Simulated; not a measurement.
`CO[SiH2][GeH3]` + CH₄ → `C[SiH2][GeH3]` + CH₃OH at 400 K and 1 bar (formal exchange of groups at the Si–O bond).

Program: an electronic-structure code. Geometries: PBE0-D4/def2-TZVP. ΔE: electronic, gas phase. CCSD(T)/CBS is the MP2 limit (def2-TZVPP, def2-QZVPP) plus CCSD(T) − MP2 in def2-TZVPP, frozen cores. This one scheme is used for every species. For Ge outer-core shells are correlated without core-valence functions, which leaves a few kJ/mol of doubt a bond. Scalar relativity is left out up to krypton. One conformer a species, not always the lowest.

```
         species  CCSD(T)/CBS energy (Eh)  H − E (kJ/mol)  S (J/(mol·K))
`CO[SiH2][GeH3]`              -2483.24690           253.9          414.1
             CH₄                -40.46206           131.3          197.2
 `C[SiH2][GeH3]`              -2408.05773           234.1          375.6
           CH₃OH               -115.61712           151.2          252.6
```

H − E and S are ideal-gas, rigid-rotor, harmonic terms from PBE0-D4/def2-TZVP, for one conformer and one mirror image of each species. 1 Eh = 2625.50 kJ/mol, R = 8.31446 J/(mol·K).

**Question.** By hand: ΔE, ΔH, ΔS and ΔG.

**Answer.** ΔE = (-2408.05773) + (-115.61712) − (-2483.24690) − (-40.46206) = 0.03411 Eh = 89.6 kJ/mol. Δ(H − E) = 234.1 + 151.2 − 253.9 − 131.3 = 0.1, so ΔH = 89.7 kJ/mol. ΔS = 375.6 + 252.6 − 414.1 − 197.2 = 16.9 J/(mol·K). ΔG = 89.7 − 400 × (16.9)/1000 = 82.9 kJ/mol.

**Question.** By hand: the equilibrium constant, and the temperature at which ΔG would vanish if ΔH and ΔS stayed fixed.

**Answer.** log₁₀ K = −ΔG/(RT ln 10) = -10.8. ΔG = 0 at ΔH/ΔS = 5308 K, far beyond where these terms or the molecules hold.

ΔH outweighs TΔS. A doubt of 5 kJ/mol in ΔE shifts log₁₀ K by 0.7 here. Other conformers and mirror images would add mixing entropy, several J/(mol·K) or more a flexible species. Modes under 60 cm⁻¹, often nearly free rotors, make the harmonic entropy too high. These are equilibria of isolated gas molecules and say nothing of rates. Largest T1 diagnostic: 0.012 (customary marks: 0.02 for closed shells, 0.045 for open ones).

Wall times of runs on species here (5 to 12 atoms): PBE0-D4/def2-TZVPP single point (4 runs), 0.25 to 3.7 s each on 2 to 4 threads; PBE0-D4/def2-TZVP relaxation (4 runs), 0.85 to 44 s each on 2 to 4 threads; MP2/def2-QZVPP single point (2 runs), 14 to 29 s each on 4 threads; CCSD(T)/def2-TZVPP single point (4 runs), 0.55 s to 3.8 min each on 2 to 4 threads; CCSD(T)/def2-QZVPP single point (2 runs), 4.8 to 87 s each on 2 threads; PBE0-D4/def2-TZVP vibrational analysis (4 runs), 1.7 s to 2.8 min each on 2 to 4 threads. They ran on Arm Neoverse V1 or Arm Neoverse V2 (where recorded). Some hosts were shared, so the times are rough. The program was a development build.
